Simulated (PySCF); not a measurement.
**Static response to an electric field**

C4H7ClGe.
SMILES with atom numbers: `[CH2:1]=[CH:2][GeH:3]([Cl:4])[CH:5]=[CH2:6]` (hydrogens: H7, H8 on C1; H9 on C2; H10 on Ge3; H11 on C5; H12, H13 on C6)

Structure used (PBE0-D3(BJ)/def2-SVP), in Å, numbered top down from 1:
```
atom  x, y, z in Å
C1     2.6631   -0.5530    0.2394
C2     1.4376   -0.2825    0.6974
Ge3    0.1062    0.5983   -0.3888
Cl4   -0.3171    2.5407    0.5061
C5    -1.5787   -0.3499   -0.4283
C6    -2.7229    0.1613    0.0308
H7     3.4151   -1.0599    0.8548
H8     2.9759   -0.2796   -0.7749
H9     1.1622   -0.5685    1.7196
H10    0.6859    0.8596   -1.7908
H11   -1.5658   -1.3652   -0.8458
H12   -3.6599   -0.4060    0.0057
H13   -2.7663    1.1735    0.4476
```

Level: B3LYP/def2-SVPD (PySCF), static field, nuclei fixed, core orbitals frozen in the response. The polarisability tensor in these axes (au):

```
x   119.45  -9.85  -4.21
y    -9.85  88.18   3.87
z    -4.21   3.87  75.87
```

**Question.** What are the eigenvalues, a third of the trace, and Δα (Δα² = ½Σ(αi − αj)² over the three pairs)?

**Answer.** Principal values 74.70, 85.94 and 122.86 au; mean 94.50 au = 14.00 Å³ = 15.58 × 10⁻⁴⁰ C²·m²/J; Δα = 43.64 au (46 % of the mean).

**Question.** What is the dipole moment, and where does it point?

**Answer.** (0.34, -2.50, -0.47) D, 2.57 D in size, pointing from the negative to the positive side. Measured along this direction, the outermost atoms are Cl4 at the negative end and H7 and H11 at the positive end.

**Question.** In a dilute gas of rigid molecules at 350 K, how does the orientational term μ²/3kT compare with the electronic polarisability?

**Answer.** In Gaussian units μ²/3kT = 45.41 Å³ against 14.00 Å³, a ratio of 3.24; the Debye molar polarisation (4π/3)N_A(α + μ²/3kT) is 149.9 cm³/mol, leaving out the vibrational part.

**Question.** Find the Langevin capture rate constant for H3O+ (19.018 u) meeting this molecule (163.945 u), k = 2.342 × 10⁻⁹ cm³/s × √(α in Å³ / reduced mass in u).

**Answer.** The reduced mass is 17.04 u, so k = 2.12 × 10⁻⁹ cm³/s. The formula leaves out the permanent dipole, which adds to the capture rate.

**Question.** What are the principal values of the traceless quadrupole moment, Θ = ½Σq(3rr − r²1), about the centre of nuclear charge?

**Answer.** -5.61, -1.19, 6.79 D·Å. The values depend on the origin, since the dipole doesn't vanish. The electronic extent ⟨r²⟩ about the same centre is 1113 bohr², a root-mean-square distance of 1.97 Å for the 80 electrons.

**Question.** Estimate the molar refractivity from the static electronic polarisability.

**Answer.** Lorentz–Lorenz: R = (4π/3)N_A α = 2.5225 cm³/(mol·Å³) × 14.00 Å³ = 35.3 cm³/mol, in the limit of long wavelengths.

One conformer (not necessarily the lowest) at the PBE0-D3(BJ)/def2-SVP geometry, without solvent, vibrations or thermal averaging. The calculation is non-relativistic, for germanium too.

The TDDFT B3LYP/def2-SVPD run behind this (13 atoms in its input) took 54 s on one thread (processor not recorded).
